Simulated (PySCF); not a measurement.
C₄H₄BN, SMILES B1(C#C)CN=C1.

Geometry optimised at B3LYP-D3(BJ)/def2-SVP. This is a generated structure with no PubChem entry under its InChIKey; it may be hypothetical.

Calculation: TDA-PBE/def2-SVPD (PySCF).

Vertical excitations. 

Problem. List the lowest excited states. (The exact figures need the calculation; the answer reports its results.)

Solution. 
```tsv
state	energy (eV)	λ (nm)	f	main pairs
S1	3.47	358	0.040	HOMO→LUMO 94 %
S2	3.86	321	0.001	HOMO−1→LUMO 99 %
S3	4.63	268	0.010	HOMO→LUMO+1 88 %
S4	5.06	245	0.018	HOMO−3→LUMO 63 %, HOMO−2→LUMO 16 %
S5	5.09	243	0.080	HOMO−2→LUMO 51 %, HOMO−3→LUMO 23 %, HOMO→LUMO+1 8 %
S6	5.30	234	0.025	HOMO−1→LUMO+1 83 %
S7	5.51	225	0.000	HOMO→LUMO+2 96 %
S8	5.69	218	0.005	HOMO−4→LUMO 85 %
S9	6.17	201	0.002	HOMO−2→LUMO+1 53 %, HOMO−1→LUMO+2 18 %, HOMO→LUMO+3 15 %
S10	6.30	197	0.007	HOMO→LUMO+3 83 %
T1	2.46	505	0	HOMO→LUMO 99 %
T2	3.57	347	0	HOMO−1→LUMO 99 %
T3	3.92	316	0	HOMO−2→LUMO 95 %
T4	4.03	307	0	HOMO→LUMO+1 96 %
```
Triplets are in the Tamm–Dancoff approximation.
